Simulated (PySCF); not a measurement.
## Dipole response of Rn (radon, neutral)

[Rn], closed-shell 1S. Computed with PySCF 2.14 in aug-cc-pwCVDZ-PP with ECP60MDF (6s5p4d1f, 48 functions), with scalar relativity through the core potential. Coupled (time-dependent) response in atomic units; α is the mean over directions. A double-zeta set is small for polarisabilities.

```json
{"method": "UHF", "mean α (bohr³)": "31.21", "C₆ (like pair)": "382.4", "S(−4)": "146.7"}
{"method": "PBE", "mean α (bohr³)": "33.66", "C₆ (like pair)": "417.7", "S(−4)": "186.7"}
{"method": "PBE0", "mean α (bohr³)": "32.66", "C₆ (like pair)": "403.2", "S(−4)": "168.8"}
{"method": "HSE06", "mean α (bohr³)": "32.91", "C₆ (like pair)": "407.3", "S(−4)": "171.9"}
{"method": "LC-wPBE", "mean α (bohr³)": "32.03", "C₆ (like pair)": "393.5", "S(−4)": "158.0"}
```

S(−4) is the Cauchy moment in α(ω) = α(0) + S(−4) ω² + …

Reference α: 35 ± 2 bohr³ (recommended; Schwerdtfeger and Nagle, table of static dipole polarizabilities (2023 update)). Published C₆: 408.0 (Gould and Bucko (2016)).

α(iu) at PBE0:

```csv
u (hartree),α(iu) (bohr³)
0,32.66
0.0500,32.25
0.100,31.09
0.200,27.39
0.300,23.17
0.500,16.06
0.750,10.48
1.00,7.311
1.50,4.223
2.00,2.842
3.00,1.626
5.00,0.7736
```

A single London oscillator, α(iu) = α/(1 + u²/ω²), gives C₆ = (3/4) ω α². Matching the computed C₆ needs ω = 4 × 403.2 / (3 × 32.66²) = 0.504 hartree.

Energies and moments cover only the electrons outside the core potential. Spin-orbit coupling, which splits the p, d and f shells strongly at this Z, is absent.

Time and hardware: 5 timed runs behind this took 0.64 to 5 s of wall time each (median 4 s), on one thread of Arm Neoverse V1. The hosts were shared with other jobs, which can slow a run. Work shared with other runs, such as the integrals, isn't counted.
